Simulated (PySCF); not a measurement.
**From computed data to an observable: entropy of an ideal gas**

In(H)2(F)(HOMe) (CH6FInO), SMILES OC.[F][InH2] (of its parts, which are bonded in the computed structure), neutral, multiplicity 1.

The structure is a stationary point at PBE-D3(BJ)/def2-SVP. The def2 effective core potentials stand for the cores of In; spin–orbit coupling is left out.

PBE-D3(BJ)/def2-SVP run with PySCF gives the harmonic wavenumbers 116, 120, 140, 243, 275, 301, 409, 495, 560, 573, 965, 1053, 1128, 1140, 1384, 1415, 1421, 1439, 1756, 1789, 2939, 3026, 3028, 3073 cm⁻¹ and the rotational temperatures 0.2922, 0.1092, 0.0871 K. The molar mass is 167.87 g/mol, the symmetry number 1, the spin multiplicity 1.

Problem. Work out the entropy at 298.15 K and 1 atm in the rigid-rotor, harmonic-oscillator model.

Solution. 
Translation (Sackur–Tetrode at 1 atm): S = R[1.5 ln M + 2.5 ln T − 1.16487] = 172.6 J/(mol K).
Rotation: q = (√π/σ) T^1.5/√(θA θB θC) = 173000, S = R[ln q + 3/2] = 112.8 J/(mol K).
Vibration: with u = 1.4388 ν/T, each mode gives R[u/(e^u − 1) − ln(1 − e^−u)]:
```
ν (cm⁻¹)  modes     u  S (J/(mol K))
--------  -----  ----  -------------
116           1  0.56          13.25
120           1  0.58          12.97
140           1  0.68          11.73
243           1  1.17           7.45
275           1  1.33           6.55
301           1  1.45           5.91
409           1  1.97           3.89
495           1  2.39           2.81
560           1  2.70           2.19
573           1  2.77           2.09
965           1  4.66           0.45
1053          1  5.08           0.32
1128          1  5.44           0.23
1140          1  5.50           0.22
1384          1  6.68           0.08
1415          1  6.83           0.07
1421          1  6.86           0.07
1439          1  6.94           0.06
1756          1  8.47           0.02
1789          1  8.63           0.01
```
The stiffer modes add less than 0.005 each. Sum 70.4 J/(mol K).
Spin: R ln 1 = 0.0 J/(mol K).
Total 355.8 J/(mol K); the program's own thermochemistry gives 355.8. Translation makes up 49 % and vibration 20 %. Anharmonicity, hindered rotation and orbital degeneracy are left out.
